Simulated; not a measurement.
A nudged elastic band was laid between two geometries of BClF2 + H2 (6 atoms, charge 0, multiplicity 1).

These are results of RKS B3LYP-D4/def2-SVP, not measurements.

* movable images: 7
* climbing image: yes
* spring: 5.0 eV/Å²
* optimiser: quadratic models (default)
* start path: through a guess of the saddle point
* force threshold: 0.05 eV/Å
* iteration limit: 60
* end points: relaxed

Initial state:

```xyz
6
Properties=species:S:1:pos:R:3
B -0.012 0.465 0.154
Cl -0.032 0.948 1.839
F 1.126 0.318 -0.485
F -1.136 0.262 -0.494
H 0.111 -2.466 0.501
H 0.062 -2.198 1.210
```

Final state:

```xyz
6
Properties=species:S:1:pos:R:3
B 0.005 -0.330 -0.571
Cl -0.039 -0.103 2.528
F 1.139 0.328 -0.693
F -1.120 0.335 -0.732
H -0.002 -1.519 -0.397
H 0.135 -1.381 2.592
```

Problem. What changes between the two ends?

Solution. Bonds broken: B1–Cl2, H5–H6. Bonds formed: B1–H5, Cl2–H6. BClF2 + H2 becomes BF2H + ClH.

Problem. Give the energies along the band, and the barrier.

Solution. The forces met the threshold. The highest image is number 4 of 0 to 8, 1.66 eV above the first end and 1.10 eV above the last; the last end lies 0.56 eV above the first. A vibrational analysis at the climbing image gives one clearly imaginary mode, 1010i cm⁻¹: a first-order saddle point. The orbitals stay closed-shell, which can raise the energy where a bond breaks towards radicals; this wasn't checked here.

```csv
image,path coordinate (Å),energy (eV),B1–Cl2 (Å),H5–H6 (Å),B1–H5 (Å)
0,0.00,0.00,1.75,0.76,2.95
1,0.48,0.04,1.76,0.76,2.53
2,0.96,0.23,1.77,0.76,2.11
3,1.44,0.86,1.86,0.80,1.67
4,1.92,1.66,2.12,1.05,1.33
5,2.40,1.01,2.52,1.48,1.22
6,2.88,0.66,2.91,1.92,1.21
7,3.36,0.58,3.06,2.43,1.20
8,3.84,0.56,3.11,3.00,1.20
```

Problem. What is the geometry of the highest image?

Solution. 
```xyz
6
Properties=species:S:1:pos:R:3
B 0.017 -0.285 0.041
Cl -0.002 0.160 2.111
F 1.164 0.129 -0.476
F -1.147 0.068 -0.484
H 0.051 -1.595 0.292
H 0.035 -1.149 1.241
```

Problem. What are the harmonic wavenumbers there?

Solution. 1010i, 245, 294, 516, 734, 805, 1076, 1099, 1363, 1454, 1659, 2122 cm⁻¹.

Run time: 6.3 min on 1 thread of Intel(R) Xeon(R) 6975P-C (Granite Rapids), on a shared host, peak memory 0.15 GiB.
